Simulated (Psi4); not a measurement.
HO, charge -1, singlet, geometry from GFN2-xTB (a state made from the parent by changing its charge) (a gas-phase anion, which may not be bound at this level), atoms displaced at random by about 0.02 Å a coordinate. Base run: B3LYP/def2-TZVP in Psi4.

Input for Psi4:
```
memory 2 GB

molecule mol {
-1 1
O    -0.008024    0.026216   -0.105556
H    -0.026705    0.027110    0.854497
}

set {
  basis def2-tzvp
  reference rks
}

optimize('b3lyp')
print_variables()
```

Each row names what was changed in the base input (with any setting that the change needs).

```
change                        ΔE vs base (kJ/mol)  optimiser steps
----------------------------  -------------------  ---------------
base                                         0.00                3
intrafrag_hess = fischer                     0.00                3
hess_update = powell                         0.00                3
g_convergence = nwchem_loose                 0.00                2
step_type = sd                               0.00                3
opt_coordinates = both                       0.00                3
step_type = nr                               0.00                3
```

A gas-phase anion may not be bound at this level; its values then depend on the basis.
